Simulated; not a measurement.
Problem. These are the eigenvalues of the occupied orbitals of an atom or ion with whole-number occupations (eV). Calculated with a radial shooting solver on a logarithmic mesh with Libxc functionals: Dirac Kohn-Sham, BLYP, spin-unpolarised, spherical densities, finite nucleus; Fermi nuclear charge, rms radius of each element as measured or else 0.836 A^(1/3) + 0.57 fm.

orbital  eigenvalue
1s1/2     -98601.55
2s1/2     -18132.99
2p1/2     -17466.06
2p3/2     -14714.69
3s1/2     -4622.096
3p1/2     -4317.250
3p3/2     -3694.690
3d3/2     -3196.138
3d5/2     -3065.718
4s1/2     -1276.523
4p1/2     -1141.651
4p3/2     -984.6759
4d3/2     -765.4137
4d5/2     -736.0845
4f5/2     -449.6265
4f7/2     -442.4795
5s1/2     -421.3997
5p1/2     -370.8458
5p3/2     -334.7098
5d3/2     -258.3007
5d5/2     -252.5070

Which element is it, and in what charge state? The configuration may be excited. Open shells, if any, fill j = l - 1/2 first.

Solution. Z = 86, radon, charge +13: Rn13+ in [Xe] 4f14 5d5. The list shows which subshells hold electrons but not how many an open one holds; the 1s level, -3623.5 hartree, gives Z - s = 85.1 by -(Z - s)^2/2, which with screening and relativity narrows Z to a few neighbours, and the depths of the outer levels then fix element, charge and occupations together.

The calculation behind this needed 0.14 s of wall time on one thread (processor not recorded).
